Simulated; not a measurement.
C₃H₇NSe (`C=CC(N)[SeH]`), relaxed with RKS PBE0-D4/def2-TZVP from a PBE-D4/def2-SVP geometry. The force threshold is 0.005 eV/Å; the program also tests the step.

The species carries charge 0 and has multiplicity 1.

Start:

```xyz
12

C     0.927   -1.174    1.364
C     0.081   -0.262    0.853
C     0.086    0.200   -0.571
N    -1.247    0.142   -1.134
Se    0.736    2.099   -0.686
H     1.708   -1.646    0.744
H     0.881   -1.472    2.423
H    -0.702    0.197    1.483
H     0.890   -0.339   -1.134
H    -1.592   -0.828   -1.112
H    -1.236    0.453   -2.113
H    -0.531    2.630   -0.117
```

```tsv
step	energy (eV)	largest force (eV/Å)	largest move (Å)
1	-70052.4597	0.640	0.000
2	-70052.5149	0.275	0.031
3	-70052.5188	0.080	0.026
4	-70052.5207	0.037	0.014
5	-70052.5208	0.078	0.024
6	-70052.5212	0.038	0.009
7	-70052.5214	0.021	0.008
8 (rejected)	-70052.5214	0.027	0.007
9	-70052.5215	0.010	0.003
10	-70052.5215	0.006	0.005
11	-70052.5215	0.003	0.002
```

End:

```xyz
12

C     0.901   -1.162    1.344
C     0.086   -0.239    0.853
C     0.096    0.209   -0.565
N    -1.226    0.105   -1.133
Se    0.703    2.084   -0.705
H     1.650   -1.644    0.724
H     0.858   -1.459    2.385
H    -0.666    0.232    1.481
H     0.885   -0.327   -1.112
H    -1.541   -0.859   -1.118
H    -1.239    0.441   -2.088
H    -0.508    2.618   -0.066
```

It took 19 s on 4 threads of an AMD EPYC 9B45 on a shared host, with 0.64 GiB of host memory at the peak.
